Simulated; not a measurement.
Q: Isoelectronic series with 49 electrons, each ion in its NIST ground configuration. Method: scalar-relativistic Kohn-Sham, r2SCAN, spin-polarised, spherical densities, finite nucleus; open shells are filled with parallel spins first (spin-orbit coupling, left out, can overturn this in heavy ions); meta-GGA in the generalised Kohn-Sham scheme; Fermi nuclear charge, rms radius of each element as measured or else 0.836 A^(1/3) + 0.57 fm; computed with a radial shooting solver on a logarithmic mesh with Libxc functionals. Total energies (hartree) and mean radii <r> (bohr):

ion,configuration,E (hartree),4d down,4d up,4p down,4p up
In,[Kr] 4d10 5s2 5p1,-5882.30942,1.177,1.183,0.9236,0.9236
Xe5+,[Kr] 4d10 5s2 5p1,-7442.06212,0.8652,0.8674,0.7633,0.7633
Pr10+,[Kr] 4d10 5s2 5p1,-9212.1647,0.6989,0.6999,0.6479,0.6479
Gd15+,[Kr] 4d10 4f3,-11200.9205,0.6042,0.6034,0.5709,0.5704
Tm20+,[Kr] 4d10 4f3,-13416.9959,0.5234,0.5224,0.5038,0.5031
W25+,[Kr] 4d10 4f3,-15867.7980,0.4620,0.4611,0.4502,0.4495
Po35+,[Kr] 4d10 4f3,-21519.9100,0.3745,0.3738,0.3700,0.3694
Ac40+,[Kr] 4d10 4f3,-24750.2893,0.3421,0.3415,0.3392,0.3387
Pu45+,[Kr] 4d10 4f3,-28274.2079,0.3148,0.3142,0.3127,0.3123
Es50+,[Kr] 4d10 4f3,-32117.4945,0.2914,0.2910,0.2898,0.2894

Estimate the row of Au30+ ([Kr] 4d10 4f3).

A: E (hartree) -18564.4094; 4d down 0.4136; 4d up 0.4128; 4p down 0.4064; 4p up 0.4058.

Run times: 11 timed runs behind this took 0.12 to 0.16 s of wall time each (median 0.13 s), on one thread (processor not recorded).
